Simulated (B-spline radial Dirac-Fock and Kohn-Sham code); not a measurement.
## Ionisation of each subshell: Fr⁷³⁺

System: the Fr⁷³⁺ ion, 1s2 2s2 2p6 3s2 3p2; nuclear rms radius 5.6951 fm (A = 223).

Level of theory: ΔSCF Dirac-Fock with Breit, self-energy and vacuum polarisation, finite nucleus, configuration average; an atomic code on a B-spline grid. Electron correlation is not included. Energies are counted from the vacuum level.

All terms are in eV, carry their sign (relaxation lowers the binding energy) and add up to the binding energy; ⟨r⟩ is the mean radius of the orbital in the initial state.

| subshell | −ε (Koopmans) | relaxation | Gaunt | retardation | self-energy | vacuum polarisation | binding energy | ⟨r⟩ (bohr) |
| --- | --- | --- | --- | --- | --- | --- | --- | --- |
| K | 108570.6 | -32.59 | -425.86 | 37.96 | -273.95 | 63.16 | 107939.3 | 0.015 |
| L1 | 25187.2 | -5.71 | -49.57 | 3.42 | -44.44 | 9.74 | 25100.6 | 0.061 |
| L2 | 24524.2 | -8.65 | -83.12 | 7.10 | -3.20 | 0.94 | 24437.3 | 0.050 |
| L3 | 21537.4 | -6.08 | -52.37 | 11.86 | -4.36 | -0.27 | 21486.1 | 0.059 |
| M1 | 10145.4 | -0.56 | -12.95 | 1.39 | -12.15 | 2.61 | 10123.8 | 0.149 |
| M2,3 | 9392.3 | -0.57 | -16.01 | 3.31 | -1.48 | 0.06 | 9377.6 | 0.152 |

For the deepest level, K (1s), the Breit terms make up -0.359 % of the binding energy, QED -0.195 % and orbital relaxation -0.030 %.

Spin-orbit splittings: 2p 2951.1 eV.

Going to the tabulated ground configuration of the next ion removes an electron from M2,3 (3p), computed at 9377.6 eV. NIST lists 9890 ± 90 eV as the ionisation energy of this species (theoretical), +512.45 eV from the computed value. Where a p, d or f shell is open in either ion the computed value averages over both j values and all terms, while the table refers to the lowest levels; that difference holds spin-orbit splitting (largest in heavy or highly charged ions), term energies where several electrons share open shells, and correlation, and it can reach 10 % or more.
